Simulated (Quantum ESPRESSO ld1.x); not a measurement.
Species: Am XXIII. Configuration: [Xe] 4f14 5d5.

All-electron calculation, scalar-relativistic Kohn-Sham, LDA (Slater exchange, VWN5 correlation), spin-polarised, spherical densities, point nucleus; open shells are filled with parallel spins first. Program: ld1.x of Quantum ESPRESSO 7.5.

Energy parts (hartree):
total: -30203.087
kinetic: 36118.046
electron-nucleus: -75627.346
Hartree: 9771.686
exchange-correlation: -465.473

Orbitals (lengths in bohr, moments of r in powers of bohr; r(90%) holds 90 % of the orbital's charge):
orbital  occ.  eigenvalue (hartree)      <r^2>      <r>       <r^4>  r(90%)
1s up       1              -4633.63  0.0002383  0.01299   1.642e-07  0.0242
1s down     1              -4633.63  0.0002383  0.01299   1.642e-07  0.0242
2s up       1              -892.577   0.003547  0.05454  0.00002214  0.0853
2s down     1              -892.525   0.003547  0.05454  0.00002214  0.0853
2p up       3              -735.801   0.003232  0.05132  0.00002090  0.0840
2p down     3              -735.754   0.003232  0.05132  0.00002090  0.0840
3s up       1              -241.612    0.02272   0.1408   0.0007791   0.207
3s down     1              -241.583    0.02272   0.1408   0.0007789   0.207
3p up       3              -198.459    0.02470   0.1458   0.0009538   0.218
3p down     3              -198.429    0.02470   0.1458   0.0009535   0.218
3d up       5              -163.062    0.02060   0.1328   0.0007380   0.205
3d down     5              -163.020    0.02060   0.1328   0.0007380   0.205
4s up       1              -76.2107     0.1036   0.3031     0.01533   0.433
4s down     1              -76.1590     0.1036   0.3031     0.01531   0.433
4p up       3              -62.0848     0.1219   0.3277     0.02155   0.473
4p down     3              -62.0324     0.1218   0.3276     0.02149   0.472
4d up       5              -48.6045     0.1317   0.3385     0.02643   0.500
4d down     5              -48.5437     0.1314   0.3383     0.02629   0.499
4f up       7              -34.5810     0.1263   0.3296     0.02759   0.507
4f down     7              -34.5180     0.1258   0.3291     0.02729   0.506
5s up       1              -30.5250     0.4087   0.6057      0.2287   0.848
5s down     1              -30.3029     0.4069   0.6042      0.2270   0.846
5p up       3              -25.7709     0.4986   0.6682      0.3419   0.939
5p down     3              -25.5227     0.4972   0.6671      0.3408   0.938
5d up       5              -20.8418     0.6073   0.7354      0.5160    1.04
5d down     0              -20.5850     0.6077   0.7354      0.5182    1.05

The highest occupied level is 5d up at -567.13 eV. Spin moment in Bohr magnetons: 5. For comparison, the ionisation energy in NIST's Atomic Spectra Database is 571 eV (theoretical). In exact Kohn-Sham theory the highest level is minus the ionisation energy; the functional's error, spin-orbit coupling or QED terms that a run lacks, the filling of open shells and the uncertainty of a tabulated value can all part the two. Summed over all electrons, <r^2> = 11.28 bohr^2, which gives a Langevin (diamagnetic) susceptibility term of -8.94 x 10^-6 cm^3/mol.

Beside tabulated values, note that scalar-relativistic runs lack spin-orbit coupling.

Cost: the calculation behind this took 0.94 s of wall time on one thread (processor not recorded).
